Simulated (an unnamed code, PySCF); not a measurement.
Energy difference 2 R1 + R2 → P1, each structure at its B3LYP-D3(BJ)/def2-TZVP stationary point, reached from a drawn start (curvature not checked).
R1, H2O (SMILES O) (charge 0, multiplicity 1):
```xyz
3

O      0.000     0.000     0.390
H      0.000     0.765    -0.195
H      0.000    -0.765    -0.195
```
R2: CH2O3 (SMILES O=C(O)O), charge 0, multiplicity 1.
P1, CH6O5 (SMILES O.O.O=C(O)O) (charge 0, multiplicity 1):
```xyz
12

O      0.4830    -0.9168    -0.7033
C     -0.4699    -0.3231    -1.4013
O     -0.6151     0.8708    -1.5427
O     -1.2864    -1.2454    -1.9375
H      1.0612    -0.1893    -0.3184
H     -1.9546    -0.7610    -2.4419
O      0.0127    -0.2556     2.2751
H     -0.7992    -0.1823     2.7864
H     -0.1380    -0.9503     1.6209
O      1.5844     1.1784     0.4451
H      1.0078     1.7664    -0.0640
H      1.1142     1.0083     1.2814
```

P less R. No zero-point or thermal terms. One arrangement of each flexible species, with no search for the lowest. No counterpoise correction.

Codes used: unnamed code (Gaussian basis) for Hartree–Fock, density functionals and correlated methods; PySCF for the D3/D4 terms. All values are computed, each at the level named.

**Question.** One of these levels gives -27.44 kcal/mol for the reaction energy. Which?
A) SVWN5/def2-TZVPPD
B) PBE0-D3(BJ)/def2-TZVPPD
C) HF/aug-cc-pVQZ

**Answer.** A, SVWN5/def2-TZVPPD. The others give -8.98 (HF/aug-cc-pVQZ), -17.62 (PBE0-D3(BJ)/def2-TZVPPD)

The unnamed code is an electronic-structure program.
